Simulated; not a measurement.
Md I, 101 electrons, occupied as [Rn] 5f13 7s2.

Method: scalar-relativistic Kohn-Sham, PBE, spin-polarised, spherical densities, finite nucleus; open shells are filled with parallel spins first (spin-orbit coupling, left out, can overturn this in heavy ions); Fermi nuclear charge, rms radius 5.89 fm (estimated from 0.836 A^(1/3) + 0.57 fm); computed with a radial shooting solver on a logarithmic mesh with Libxc functionals.

Energy parts (eV):
| part | energy |
|---|---|
| total | -968954.37 |
| kinetic | 1190496.98 |
| electron-nucleus | -2500240.76 |
| Hartree | 356052.58 |
| exchange-correlation | -15263.17 |

Orbitals (lengths in bohr, moments of r in powers of bohr; r(max) is where P^2 peaks):
orbital,occ.,eigenvalue (eV),<r>,r(max)
1s up,1,-146209.6,0.01181,0.006776
1s down,1,-146209.6,0.01181,0.006776
2s up,1,-28369.41,0.04950,0.04154
2s down,1,-28369.41,0.04950,0.04154
2p up,3,-22697.00,0.04751,0.03660
2p down,3,-22696.99,0.04751,0.03660
3s up,1,-7368.122,0.1281,0.1184
3s down,1,-7367.975,0.1281,0.1184
3p up,3,-5826.129,0.1346,0.1237
3p down,3,-5825.971,0.1346,0.1237
3d up,5,-4676.223,0.1231,0.1016
3d down,5,-4676.097,0.1231,0.1016
4s up,1,-1972.947,0.2748,0.2626
4s down,1,-1972.854,0.2748,0.2627
4p up,3,-1471.231,0.3003,0.2854
4p down,3,-1471.155,0.3003,0.2855
4d up,5,-1033.001,0.3102,0.2879
4d down,5,-1032.915,0.3102,0.2879
4f up,7,-592.6895,0.2995,0.2458
4f down,7,-592.5500,0.2995,0.2458
5s up,1,-453.8158,0.5562,0.5333
5s down,1,-453.3871,0.5560,0.5332
5p up,3,-292.5224,0.6321,0.5983
5p down,3,-291.9797,0.6319,0.5981
5d up,5,-141.8671,0.7294,0.6661
5d down,5,-141.2481,0.7292,0.6658
5f up,7,-5.7078,1.086,0.8039
5f down,6,-5.1330,1.094,0.8039
6s up,1,-61.9516,1.228,1.118
6s down,1,-61.4340,1.230,1.118
6p up,3,-25.4615,1.585,1.373
6p down,3,-25.1143,1.590,1.375
7s up,1,-4.0942,3.806,3.151
7s down,1,-4.0553,3.824,3.166

The highest occupied level is 7s down at -4.055 eV. The spin density at the nucleus is 0.30 e/bohr^3 (1s 0.01, 2s -0.81, 3s -5.83, 4s 5.49, 5s -17.90, 6s 15.72, 7s 3.62). Spin moment in Bohr magnetons: 1.

Cost: the run behind this took 0.41 s (wall time) on one thread (processor not recorded).
